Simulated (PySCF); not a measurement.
lithium atom (Li), doublet.

Here is a job for PySCF.
```python
from pyscf import gto, scf, dft

mol = gto.Mole()
mol.atom = '''
    Li    0.000000    0.000000    0.000000
'''
mol.basis = 'def2-tzvp'
mol.charge = 0
mol.spin = 1
mol.verbose = 4
mol.build()

mf = dft.UKS(mol)
mf.xc = 'r2scan'
mf.kernel()
mf.analyze()
```

Problem. What number of basis functions does R2SCAN/def2-TZVP give?

Solution. 14
